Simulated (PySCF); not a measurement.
## Multinuclear NMR of C₅H₇O₂P

Structure with atom numbers: `[CH3:1][O:2][c:3]1[o:4][c:5]([CH3:6])[cH:7][p:8]1`. Hydrogens are named by the atom that carries them.

Calculated, not measured (PySCF 2.14.0 with density-fitted response routines): GFN2-xTB geometry, shieldings: GIAO PBE0/pcSseg-1. Fast rotation and ring inversion assumed for equivalent nuclei, non-relativistic Hamiltonian, single conformer, in vacuum.

Task: What are the 31P shifts?

Result: 
```
atoms                                     environment  σ (ppm)  δ (ppm)
   P8  phosphorus bonded to 2 C, in a 5-membered ring    312.3     11.4
```

Shieldings were converted by a linear fit to measured shifts: 31P: δ = 270.09 − 0.828σ (rms 18.1 ppm, 64 shifts vs H3PO4, solution or neat liquid). A few per cent of atoms miss by over 2 rms, more outside the fitted compound classes.

On a 600 MHz spectrometer 31P resonates near 242.9 MHz, so 1 ppm is 242.9 Hz.

Task: What are the 17O shifts?

Result: 
```tsv
atoms	environment	σ (ppm)	δ (ppm)
O4	aromatic ring oxygen	3.9	263.1
O2	ether oxygen	178.3	104.2
```

Shieldings were converted by a linear fit to measured shifts: 17O: δ = 266.70 − 0.911σ (rms 10.7 ppm, 155 shifts, 12.2 ppm with the 3 outliers that the fit left out vs liquid water, solution or neat liquid). Occasional misses reach two or three times the rms, and more in compound classes unlike the fitted ones.

On a 400 MHz spectrometer 17O resonates near 54.2 MHz, so 1 ppm is 54.2 Hz.

Timing: the PBE0/pcSseg-1 NMR shielding run behind this (15 atoms in its input) needed 30 s on one thread of Arm Neoverse V1, with a peak memory of 0.8 GiB. The host was shared with other jobs, which can slow a run.
